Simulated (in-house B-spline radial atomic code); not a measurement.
Inner levels of protactinium as electrons are removed. A shift is the extra binding of the orbital against the neutral atom ([Rn] 5f2 6d1 7s2). Computed with a radial B-spline atomic code at the basis-set limit: non-relativistic Hartree-Fock, average of the configuration, point nuclei.

This level leaves out relativity, spin-orbit splitting included, which matters for heavy ions.

```
  ion      configuration  shift of 3d (eV)  shift of 2p (eV)  shift of 2s (eV)  radius of 3d (bohr)  radius of 2p (bohr)  radius of 2s (bohr)  Σ<r²> (bohr²)  change of density at nucleus (bohr⁻³)
Pa48+           [Kr] 4d7           2252.37           2305.51           2304.49              0.14062             0.058697             0.069528         2.3596                                 247.04
Pa49+           [Kr] 4d6           2340.64           2402.07           2400.25              0.14046             0.058687             0.069517         2.2234                                  330.9
Pa50+           [Kr] 4d5           2429.78           2499.71           2497.07               0.1403             0.058677             0.069507         2.0901                                 416.21
Pa51+           [Kr] 4d4           2519.79           2598.44           2594.94              0.14013             0.058667             0.069496         1.9596                                 502.96
Pa52+           [Kr] 4d3           2610.67           2698.24           2693.87              0.13996             0.058656             0.069485         1.8317                                 591.18
Pa53+           [Kr] 4d2            2702.4           2799.11           2793.84              0.13978             0.058645             0.069473         1.7064                                 680.84
Pa54+           [Kr] 4d1              2795           2901.07           2894.87              0.13961             0.058634             0.069462         1.5837                                 771.95
Pa55+  [Ar] 3d10 4s2 4p6           2888.45           3004.09           2996.93              0.13943             0.058623              0.06945         1.4635                                 864.51
Pa56+  [Ar] 3d10 4s2 4p5           2979.01           3103.77           3095.33              0.13927             0.058614             0.069436         1.3371                                 962.49
Pa57+  [Ar] 3d10 4s2 4p4           3070.22           3204.27           3194.52              0.13911             0.058603             0.069421         1.2126                                1061.77
Pa58+  [Ar] 3d10 4s2 4p3           3162.08           3305.59            3294.5              0.13895             0.058591             0.069407         1.0901                                1162.33
Pa59+  [Ar] 3d10 4s2 4p2           3254.59           3407.74           3395.28              0.13878              0.05858             0.069392        0.96942                                1264.18
Pa60+  [Ar] 3d10 4s2 4p1           3347.76           3510.71           3496.86              0.13862             0.058568             0.069377        0.85064                                1367.36
Pa61+      [Ar] 3d10 4s2           3441.57           3614.49           3599.22              0.13845             0.058556             0.069361        0.73367                                1471.83
Pa62+      [Ar] 3d10 4s1           3534.25           3715.89           3698.04              0.13829             0.058545             0.069357        0.61501                                -771.43
Pa63+          [Ar] 3d10           3627.51           3818.02           3797.55              0.13814             0.058534             0.069352        0.49802                               -3056.76
```

Cost: 17 timed runs behind this needed 0.04 to 0.16 s of wall time each (median 0.06 s), on one thread (processor not recorded).
